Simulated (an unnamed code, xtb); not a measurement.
One start relaxed at several levels (xtb for GFN2-xTB, else the unnamed code in def2-TZVP; the unnamed code runs restricted): CH7OSi2 (charge +1), drawn as C1[OH+][SiH2][SiH2]1.

```xyz
11

C     -1.1185    -0.2553     0.1489
Si    -0.0761     0.6584    -1.1233
Si     1.2826    -0.2299     0.2968
O     -0.1588    -0.8034     1.0481
H     -1.8236     0.4452     0.6536
H     -1.6859    -1.0744    -0.3414
H     -0.0693     0.0000    -2.4379
H     -0.1774     2.1202    -1.0024
H      2.0708    -1.3359    -0.2664
H      1.9807     0.7587     1.1330
H     -0.2245    -0.2835     1.8909
```
Charge +1, spin multiplicity 1.

Bonds are judged by distance (1.2 times the sum of covalent radii, 1.32 for bridging hydrogen, 1.5 where pieces are held stiffly; atoms across a flat four-ring of two O, N, S or halogen bridges, and doubly bridged s-block atoms, are not joined).

```
level                first stationary point  lowering from it (kcal/mol)  final structure  point group  C–O bonds (Å)  C–Si bonds (Å)  O–Si bonds (Å)  lowest mode (cm⁻¹)  rough cost (core-s, shared machine)
-------------------  ----------------------  ---------------------------  ---------------  -----------  -------------  --------------  --------------  ------------------  -----------------------------------
GFN2-xTB                            minimum                          0.0       same bonds           Cs          1.450           1.957           1.877                  37                                    -
B3LYP (VWN5)-D3(BJ)                 minimum                          0.0       same bonds           Cs          1.513           1.941           1.824                  40                                  200
```

GFN2-xTB: Another start of this set ends 32.8 kcal/mol lower at this level ([H]/[O+]=[SiH]\C[SiH3]; C1).
B3LYP (VWN5)-D3(BJ): Another start of this set ends 29.1 kcal/mol lower at this level ([H]/[O+]=[SiH]/C[SiH3]; C1).
